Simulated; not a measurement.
Isoelectronic series with 39 electrons, all held in the configuration [Kr] 4d1 5s2, which need not be the ground one along the series. All-electron calculation, scalar-relativistic Kohn-Sham, PBE, spin-polarised, spherical densities, point nucleus; open shells are filled with parallel spins first (spin-orbit coupling, left out, can overturn this in heavy ions). Program: a radial shooting solver on a logarithmic mesh with Libxc functionals. Total energies (hartree) and mean radii <r> (bohr):

| ion | E (hartree) | 5s down | 5s up | 4d up |
|---|---|---|---|---|
| Ru5+ | -4523.48537 | 2.160 | 2.148 | 1.255 |
| In10+ | -5845.88744 | 1.581 | 1.576 | 0.9174 |
| Xe15+ | -7356.58112 | 1.264 | 1.262 | 0.7352 |
| Pr20+ | -9061.0796 | 1.058 | 1.056 | 0.6170 |
| Gd25+ | -10966.0859 | 0.9100 | 0.9090 | 0.5329 |
| Tm30+ | -13079.6124 | 0.7982 | 0.7974 | 0.4695 |
| W35+ | -15411.2126 | 0.7100 | 0.7094 | 0.4198 |
| Au40+ | -17972.3242 | 0.6383 | 0.6378 | 0.3797 |
| Po45+ | -20776.7570 | 0.5785 | 0.5782 | 0.3466 |
| Ac50+ | -23841.3961 | 0.5278 | 0.5275 | 0.3187 |
| Pu55+ | -27187.2400 | 0.4840 | 0.4837 | 0.2949 |
| Es60+ | -30840.9926 | 0.4456 | 0.4453 | 0.2743 |
| Rf65+ | -34837.6203 | 0.4114 | 0.4112 | 0.2564 |
| Mt70+ | -39224.7136 | 0.3806 | 0.3804 | 0.2405 |
| Fl75+ | -44070.5264 | 0.3524 | 0.3523 | 0.2264 |

Time and hardware: 15 timed runs behind this needed 0.3 to 0.47 s of wall time each (median 0.38 s), on one thread (processor not recorded).
